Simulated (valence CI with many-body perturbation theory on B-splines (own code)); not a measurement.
Values are calculated unless marked as measured or tabulated.
## Energy levels of Rf73+

Method: valence CI with perturbative core correlation (CI+MBPT): three valence electrons over a frozen Dirac-Fock core [Ar] 3d10, a basis of 11 s, 11 p, 10 d, 8 f, 5 g, 2 h functions for each j, with the one-electron correlation potential Σ1, the two-electron term Σ2, the three-electron term Σ3, Breit, model QED; selected CI, second order for the rest, scaled by the run's own slope (own B-spline code, finite nucleus).

No measured spectrum was set against this ion. As an estimate, large intervals hold to a few tenths of a per cent, small ones and those within an open d or f shell to about a per cent.

Levels 91 to 135 of 193, with energies above the lowest level, (4s^2 4p1/2) J=1/2. "Leading %" is the weight of the configuration and term that name the level; weights of strongly mixed levels are sums over their largest components and can fall short, so below about 35 % the name and the second component can differ from the true leading terms, or belong to a minority configuration. In the jj column 3d3/2^4 stands for four electrons in 3d with j = 3/2.

| No. | Configuration | Term | J | E (× 10³ cm⁻¹) | Leading % | Second component | Leading jj |
| --- | --- | --- | --- | --- | --- | --- | --- |
| 91 | 4p4d² | ⁴G° | 5/2 | 17167 | 50 | 37 % 4p4d² ²F° | 4p1/2 4d3/2^2 (99 %) |
| 92 | 4s4p4f | ²F | 5/2 | 17204 | 41 | 33 % 4s4p4f ²D | 4s 4p3/2 4f7/2 (88 %) |
| 93 | 4s4p4f | ²D | 3/2 | 17278 | 79 | 11 % 4s4p4f ⁴D | 4s 4p3/2 4f7/2 (92 %) |
| 94 | 4s4p4f | ²F | 7/2 | 17341 | 57 | 24 % 4s4p4f ²G | 4s 4p3/2 4f7/2 (90 %) |
| 95 | 4s4p4f | ²G | 9/2 | 17347 | 78 | 15 % 4s4p4f ⁴G | 4s 4p3/2 4f7/2 (97 %) |
| 96 | 4s4p4f | ²D | 5/2 | 17389 | 72 | 9 % 4s4p4f ⁴D | 4s 4p3/2 4f7/2 (96 %) |
| 97 | 4p4d² | ²P° | 1/2 | 17405 | 49 | 36 % 4p4d² ⁴D° | 4p1/2 4d3/2^2 (99 %) |
| 98 | 4p4d² | ²D° | 3/2 | 17447 | 42 | 32 % 4p4d² ⁴F° | 4p1/2 4d3/2^2 (99 %) |
| 99 | 4s4d² | ⁴F | 9/2 | 17767 | 67 | 28 % 4s4d² ²G | 4s 4d5/2^2 (94 %) |
| 100 | 4s4d² | ²D | 5/2 | 17829 | 51 | 39 % 4s4d² ⁴P | 4s 4d5/2^2 (96 %) |
| 101 | 4s4d² | ²P | 3/2 | 17918 | 45 | 42 % 4s4d² ²D | 4s 4d5/2^2 (96 %) |
| 102 | 4s4d² | ²F | 7/2 | 17923 | 61 | 20 % 4s4d² ²G | 4s 4d5/2^2 (92 %) |
| 103 | 4s4d² | ²S | 1/2 | 17976 | 63 | 20 % 4s4d² ⁴P | 4s 4d5/2^2 (98 %) |
| 104 | 4p4d² | ⁴G° | 7/2 | 18166 | 45 | 14 % 4p4d² ²G° | 4p1/2 4d3/2 4d5/2 (87 %) |
| 105 | 4p4d² | ²H° | 9/2 | 18185 | 43 | 22 % 4p4d² ²G° | 4p1/2 4d3/2 4d5/2 (74 %) |
| 106 | 4p4d² | ²D° | 5/2 | 18190 | 22 | 19 % 4p4d² ⁴F° | 4p1/2 4d3/2 4d5/2 (90 %) |
| 107 | 4p4d² | ⁴D° | 3/2 | 18222 | 23 | 16 % 4p³ ²P° | 4p1/2 4d3/2 4d5/2 (61 %) |
| 108 | 4p³ | ²P° | 3/2 | 18243 | 32 | 18 % 4p³ ²D° | 4p3/2^3 (63 %) |
| 109 | 4p4d² | ⁴P° | 1/2 | 18254 | 50 | 28 % 4p4d² ⁴D° | 4p1/2 4d3/2 4d5/2 (100 %) |
| 110 | 4p4d² | ²F° | 7/2 | 18358 | 20 | 15 % 4p4d² ²G° | 4p1/2 4d3/2 4d5/2 (54 %) |
| 111 | 4p²4f | ²G° | 7/2 | 18376 | 49 | 35 % 4p²4f ⁴G° | 4p1/2 4p3/2 4f5/2 (86 %) |
| 112 | 4p²4f | ²F° | 5/2 | 18379 | 22 | 10 % 4p4d² ⁴D° | 4p1/2 4d3/2 4d5/2 (57 %) |
| 113 | 4p²4f | ⁴G° | 5/2 | 18397 | 43 | 21 % 4p²4f ²D° | 4p1/2 4p3/2 4f5/2 (91 %) |
| 114 | 4p²4f | ⁴F° | 3/2 | 18417 | 67 | 13 % 4p²4f ²D° | 4p1/2 4p3/2 4f5/2 (92 %) |
| 115 | 4p4d² | ²P° | 3/2 | 18470 | 20 | 19 % 4p4d² ⁴D° | 4p1/2 4d3/2 4d5/2 (71 %) |
| 116 | 4p²4f | ²H° | 9/2 | 18492 | 37 | 18 % 4p²4f ⁴G° | 4p1/2 4p3/2 4f5/2 (68 %) |
| 117 | 4p²4f | ²F° | 5/2 | 18500 | 30 | 9 % 4p4d² ⁴F° | 4p1/2 4p3/2 4f5/2 (56 %) |
| 118 | 4p²4f | ²P° | 1/2 | 18528 | 62 | 34 % 4p²4f ⁴D° | 4p1/2 4p3/2 4f5/2 (96 %) |
| 119 | 4p²4f | ²D° | 3/2 | 18528 | 34 | 24 % 4p²4f ⁴D° | 4p1/2 4p3/2 4f5/2 (69 %) |
| 120 | 4p²4f | ⁴D° | 7/2 | 18587 | 21 | 16 % 4p²4f ⁴G° | 4p1/2 4p3/2 4f5/2 (45 %) |
| 121 | 4p²4f | ⁴F° | 9/2 | 18706 | 51 | 33 % 4p²4f ⁴G° | 4p1/2 4p3/2 4f7/2 (99 %) |
| 122 | 4p²4f | ²D° | 5/2 | 18725 | 53 | 32 % 4p²4f ⁴D° | 4p1/2 4p3/2 4f7/2 (96 %) |
| 123 | 4p²4f | ⁴D° | 7/2 | 18738 | 33 | 30 % 4p²4f ²G° | 4p1/2 4p3/2 4f7/2 (75 %) |
| 124 | 4p²4f | ²H° | 11/2 | 18738 | 63 | 33 % 4p²4f ⁴G° | 4p1/2 4p3/2 4f7/2 (96 %) |
| 125 | 4p²4f | ²F° | 7/2 | 18740 | 62 | 12 % 4p²4f ²G° | 4p1/2 4p3/2 4f7/2 (94 %) |
| 126 | 4p²4f | ²G° | 9/2 | 18752 | 64 | 10 % 4p²4f ⁴G° | 4p1/2 4p3/2 4f7/2 (86 %) |
| 127 | 4p²4f | ²P° | 3/2 | 18830 | 51 | 35 % 4p²4f ²D° | 4p1/2 4p3/2 4f7/2 (93 %) |
| 128 | 4p²4f | ²F° | 5/2 | 18839 | 51 | 22 % 4p²4f ²D° | 4p1/2 4p3/2 4f7/2 (94 %) |
| 129 | 4s4d4f | ⁴H° | 7/2 | 18924 | 85 | 12 % 4s4d4f ²G° | 4s 4d3/2 4f5/2 (99 %) |
| 130 | 4s4d4f | ⁴F° | 3/2 | 19006 | 61 | 28 % 4s4d4f ²D° | 4s 4d3/2 4f5/2 (96 %) |
| 131 | 4s4d4f | ⁴H° | 9/2 | 19011 | 45 | 33 % 4s4d4f ²H° | 4s 4d3/2 4f5/2 (94 %) |
| 132 | 4s4d4f | ⁴F° | 5/2 | 19027 | 34 | 25 % 4s4d4f ²D° | 4s 4d3/2 4f5/2 (96 %) |
| 133 | 4s4d4f | ⁴G° | 5/2 | 19106 | 61 | 24 % 4s4d4f ²F° | 4s 4d3/2 4f5/2 (96 %) |
| 134 | 4s4d4f | ⁴G° | 7/2 | 19136 | 41 | 23 % 4s4d4f ²G° | 4s 4d3/2 4f5/2 (93 %) |
| 135 | 4s4d4f | ²P° | 3/2 | 19195 | 33 | 25 % 4s4d4f ⁴D° | 4s 4d3/2 4f5/2 (96 %) |

Where two levels of one J and parity lie close, their mixing, g and order are uncertain.

Timing: the run behind this took 97 s of wall time on one thread of Arm Neoverse V2. The host was shared with other jobs, which can slow a run.
